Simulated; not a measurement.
Fractional charge and spin in the 7s shell of californium: the spin-up occupation runs from 0 to 1 and the spin-down occupation from 0 to 1; the fullest corner is Cf, [Rn] 5f(up 5, down 5) 7s(up 1, down 1). All-electron calculation, scalar-relativistic Kohn-Sham, PBEsol, spin-polarised, spherical densities, finite nucleus; Fermi nuclear charge, rms radius of each element as measured or else 0.836 A^(1/3) + 0.57 fm. Program: a radial shooting solver on a logarithmic mesh with Libxc functionals. Energy (eV) above the fullest corner. The planes named below are the two flat planes that join the four corners, with an edge along up + down = one added electron.

down \ up,0,0.25,0.5,0.75,1
0,18.819,15.192,11.913,8.977,6.383
0.25,15.192,11.975,9.094,6.547,4.330
0.5,11.913,9.094,6.602,4.433,2.586
0.75,8.977,6.547,4.433,2.634,1.144
1,6.383,4.330,2.586,1.144,0.000

Corners above the fullest one (they belong to Cf+ and the next ion): (up 1, down 0) 6.383 eV, (up 0, down 1) 6.383 eV, (up 0, down 0) 18.819 eV. With half an added electron in each spin the energy lies 0.220 eV from the planes, and with half an added electron in spin up alone -0.688 eV. The planes are only a guide here: the flat-plane condition holds for ground states with one frontier orbital, while other shells are open and held unpolarised.

Cost: 15 timed runs behind this took 0.46 to 0.8 s of wall time each (median 0.48 s), on one thread (processor not recorded).
